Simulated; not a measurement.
Values are calculated unless marked as measured or tabulated.
All-electron atom: La3+ in [Kr] 4d10 5s2 5p5 6s1 (not the ground configuration). Code: a radial shooting solver on a logarithmic mesh with Libxc functionals. Model: scalar-relativistic Kohn-Sham, LDA (Slater exchange, Perdew-Wang correlation), spin-polarised, spherical densities, point nucleus; open shells are filled with parallel spins first (spin-orbit coupling, left out, can overturn this in heavy ions).

Local quantities along the radius. ELF = 1/(1 + alpha^2) is the electron localisation function; alpha = (tau - tau_W)/tau_unif compares the Pauli kinetic energy density with that of the uniform gas (summed over spins); s = |grad rho|/(2 (3 pi^2)^(1/3) rho^(4/3)) is the reduced gradient. tau is taken from the large components.

r (bohr)	ELF	alpha	s
0.001025	0.999	0.02382	0.8001
0.001184	0.999	0.02391	0.7459
0.001378	0.999	0.02418	0.6972
0.001591	0.999	0.02461	0.6582
0.001853	0.999	0.02530	0.6237
0.002139	0.999	0.02620	0.5968
0.002491	0.999	0.02747	0.5737
0.0029	0.999	0.02916	0.5558
0.003349	0.999	0.03124	0.5431
0.003898	0.999	0.03409	0.5342
0.004502	0.999	0.03762	0.5296
0.005241	0.998	0.04252	0.5290
0.006053	0.998	0.04871	0.5324
0.007047	0.997	0.05757	0.5404
0.008203	0.995	0.06992	0.5531
0.009474	0.993	0.08648	0.5697
0.01103	0.988	0.1119	0.5923
0.01274	0.979	0.1478	0.6184
0.01483	0.959	0.2059	0.6501
0.01713	0.922	0.2918	0.6819
0.01994	0.841	0.4342	0.7114
0.02321	0.701	0.6531	0.7252
0.0268	0.532	0.9378	0.7066
0.0312	0.386	1.261	0.6350
0.03604	0.325	1.443	0.5197
0.04195	0.348	1.368	0.3881
0.04845	0.447	1.111	0.3044
0.0564	0.592	0.8306	0.2817
0.06566	0.704	0.6478	0.3133
0.07583	0.748	0.5810	0.3723
0.08828	0.718	0.6269	0.4450
0.102	0.605	0.8078	0.4986
0.1187	0.431	1.149	0.4924
0.1371	0.334	1.412	0.3939
0.1596	0.378	1.284	0.2607
0.1858	0.545	0.9139	0.2177
0.2146	0.695	0.6617	0.2724
0.2498	0.759	0.5637	0.3910
0.2885	0.711	0.6379	0.5368
0.3358	0.482	1.038	0.6721
0.3878	0.233	1.812	0.6125
0.4515	0.235	1.806	0.3019
0.5256	0.515	0.9696	0.1804
0.607	0.730	0.6081	0.2721
0.7067	0.758	0.5653	0.4335
0.8161	0.654	0.7270	0.5965
0.9501	0.434	1.143	0.7198
1.097	0.291	1.563	0.6916
1.277	0.349	1.367	0.5661
1.487	0.576	0.8587	0.5699
1.717	0.705	0.6469	0.7237
1.999	0.633	0.7616	0.9851
2.309	0.397	1.231	1.261
2.688	0.232	1.821	1.439
3.104	0.292	1.557	1.478
3.614	0.598	0.8201	1.721
4.207	0.872	0.3833	2.486
4.859	0.961	0.2027	3.977
5.656	0.986	0.1206	7.171
6.533	0.993	0.08631	13.81
7.605	0.995	0.07126	31.15
8.783	0.995	0.06884	77.17

On this mesh the ELF has minima near r = 0.036, 0.14, 0.39, 1.1, 2.7 bohr, which separate the shells, and maxima near 0.076 (0.75), 0.25 (0.76), 0.71 (0.76), 1.7 (0.70).

The run behind this took 0.35 s of wall time on one thread of Arm Neoverse N1. The host was shared with other jobs, which can slow a run.
